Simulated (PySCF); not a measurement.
`c1cc(N(C)C)[cH-]c1`, [C7H10N]-, charge -1

Geometry:
```tsv
atom	x (Å)	y (Å)	z (Å)
C1	-1.519	1.364	-0.447
N2	-0.969	0.041	-0.354
C3	-1.772	-0.825	0.463
C4	0.434	0.007	-0.045
C5	1.051	0.445	1.153
C6	2.438	0.223	1.021
C7	2.677	-0.349	-0.248
C8	1.437	-0.483	-0.909
H9	-1.578	1.902	0.531
H10	-2.547	1.335	-0.861
H11	-0.894	1.974	-1.115
H12	-2.806	-0.893	0.066
H13	-1.335	-1.834	0.465
H14	-1.853	-0.498	1.529
H15	0.543	0.877	2.021
H16	3.198	0.455	1.775
H17	3.654	-0.637	-0.650
H18	1.257	-0.889	-1.909
```

Total charge -1.

Level of theory: quadratic response CAM-B3LYP/aug-cc-pVDZ first hyperpolarisability, Taylor convention, gas phase (PySCF). Geometry: PBE0-D3(BJ)/def2-SVP.

For a gas-phase anion, states above the detachment energy (about 1.5 eV, taken as minus the energy of the highest occupied orbital) lie in the continuum and depend on the basis.

**Question.** Give the tensor of the second harmonic β(−2ω;ω,ω) at 1907 nm in the axes of these coordinates.

**Answer.** In au, Taylor convention; rows are the first index (the induced dipole):
|  | xx | yy | zz | xy | xz | yz |
| --- | --- | --- | --- | --- | --- | --- |
| x | +759.2 | -26.2 | +108.8 | -105.9 | -8.1 | +55.1 |
| y | -113.3 | -107.8 | +18.5 | -83.8 | +81.5 | -109.0 |
| z | -5.5 | -101.2 | -185.7 | +82.4 | +101.4 | +14.3 |

Norm of βᵢ = ⅓ Σⱼ (βᵢⱼⱼ + βⱼᵢⱼ + βⱼⱼᵢ): 876.0 au, hyper-Rayleigh value 366.4 au.

Timing: the PySCF run behind this (18 atoms in its input) took 72 s on one thread of Arm Neoverse V2, with a peak memory of 1.1 GiB. The host was shared with other jobs.
